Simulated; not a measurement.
Geometry optimisation, RKS r2SCAN/STO-3G.

Input file:

```yaml
crystal:
  periodic: [false, false, false]
  atoms:
    - { symbol: B, position_ang: [-1.203, -0.3293, 1.5685] }
    - { symbol: "N", position_ang: [-0.28, 0.0341, 0.4379] }
    - { symbol: C, position_ang: [0.45777, 1.15473, -0.31401] }
    - { symbol: C, position_ang: [0.70245, 2.44054, -0.54013] }
    - { symbol: O, position_ang: [0.99204, 3.64304, -0.58814] }
    - { symbol: Si, position_ang: [0.63177, -0.4444, -0.92843] }
    - { symbol: Cl, position_ang: [2.40768, -1.34116, -0.36822] }
    - { symbol: H, position_ang: [-1.5548, -1.3828, 1.7317] }
    - { symbol: H, position_ang: [-1.6649, 0.5987, 2.2846] }
    - { symbol: H, position_ang: [-0.2458, -0.9172, -2.02286] }
basis:
  gaussian: { orbitals: STO-3G }
hamiltonian:
  xc: r2scan
relax:
  f_tol: 0.015
  max_steps: 40
```

Launched with:

```bash
$ dft run input.yaml --threads 1 --pin off --max-ram 2048MiB --backend cpu --events-out ev --progress --plain --runs-dir out
```

Question: Where does it end, and by what steps?

Answer: It converged. Limits of this set-up: minimal basis. After 16 steps the energy has fallen by 1.093 eV; O5 moved furthest, 0.48 Å.

```json
{"step": "0", "energy less start (eV)": "0.0000", "largest force component (eV/Å)": "5.430", "accepted": "yes"}
{"step": "1", "energy less start (eV)": "-0.8662", "largest force component (eV/Å)": "1.272", "accepted": "yes"}
{"step": "2", "energy less start (eV)": "-0.9748", "largest force component (eV/Å)": "1.160", "accepted": "yes"}
{"step": "3", "energy less start (eV)": "-0.8433", "largest force component (eV/Å)": "1.353", "accepted": "no"}
{"step": "4", "energy less start (eV)": "-1.0652", "largest force component (eV/Å)": "0.228", "accepted": "yes"}
{"step": "5", "energy less start (eV)": "-1.0762", "largest force component (eV/Å)": "0.201", "accepted": "yes"}
{"step": "6", "energy less start (eV)": "-1.0868", "largest force component (eV/Å)": "0.169", "accepted": "yes"}
{"step": "7", "energy less start (eV)": "-1.0896", "largest force component (eV/Å)": "0.112", "accepted": "yes"}
{"step": "8", "energy less start (eV)": "-1.0909", "largest force component (eV/Å)": "0.044", "accepted": "yes"}
{"step": "9", "energy less start (eV)": "-1.0915", "largest force component (eV/Å)": "0.050", "accepted": "yes"}
{"step": "10", "energy less start (eV)": "-1.0880", "largest force component (eV/Å)": "0.164", "accepted": "no"}
{"step": "11", "energy less start (eV)": "-1.0927", "largest force component (eV/Å)": "0.056", "accepted": "yes"}
{"step": "12", "energy less start (eV)": "-1.0927", "largest force component (eV/Å)": "0.059", "accepted": "yes"}
{"step": "13", "energy less start (eV)": "-1.0927", "largest force component (eV/Å)": "0.065", "accepted": "no"}
{"step": "14", "energy less start (eV)": "-1.0932", "largest force component (eV/Å)": "0.030", "accepted": "yes"}
{"step": "15", "energy less start (eV)": "-1.0912", "largest force component (eV/Å)": "0.415", "accepted": "no"}
{"step": "16", "energy less start (eV)": "-1.0935", "largest force component (eV/Å)": "0.011", "accepted": "yes"}
```

```xyz
10
Properties=species:S:1:pos:R:3
B -1.148 -0.087 1.495
N -0.303 0.005 0.397
C 0.402 1.094 -0.358
C 0.526 2.401 -0.264
O 0.673 3.618 -0.232
Si 0.650 -0.571 -0.955
Cl 2.418 -1.613 -0.562
H -1.507 -1.157 1.814
H -1.475 0.886 2.059
H 0.008 -1.121 -2.135
```

Whether the end is a true minimum wasn't checked by a vibrational analysis.

Run time: 69 s on 1 thread of Intel(R) Xeon(R) Platinum 8488C (Sapphire Rapids), with other jobs on the host, peak memory 0.25 GiB.
